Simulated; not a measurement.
InH2(OEt) (C₂H₇InO). Charge 0, multiplicity 1. Geometry r2SCAN-D4/def2-SVP, basis def2-TZVP.

```
run  HOMO (eV)  LUMO (eV)
  A      -9.54      -0.09
  B      -9.89       0.36
  C      -5.98      -2.42
  D      -7.16      -1.50
  E     -10.80       0.73
  F      -6.04      -1.91
```

In the def2 sets In takes a core potential; there is no spin–orbit coupling. LC-ωPBE has ω = 0.4 bohr⁻¹.

**Question.** The runs used HF, LC-ωPBE, LDA (SPW92), PBE0, r2SCAN, ωB97M-V. Estimate which is which.

**Answer.** A ωB97M-V (range-separated); B LC-ωPBE (range-separated); C LDA (SPW92) (0 % exact exchange); D PBE0 (25 % exact exchange); E HF (100 % exact exchange); F r2SCAN (0 % exact exchange). Exact exchange lowers occupied and raises empty levels; among semilocal functionals meta-GGAs tend to open the gap a little, and such runs are hard to tell apart. The gap grows from 3.56 eV (LDA (SPW92)) to 11.53 eV (HF).

Time and hardware: 6 timed runs behind this (inputs of 11 atoms) needed 1.1 to 7 s of wall time each (median 2.7 s), on 4 threads of Arm Neoverse V2. The hosts were shared, and the program was a development build.
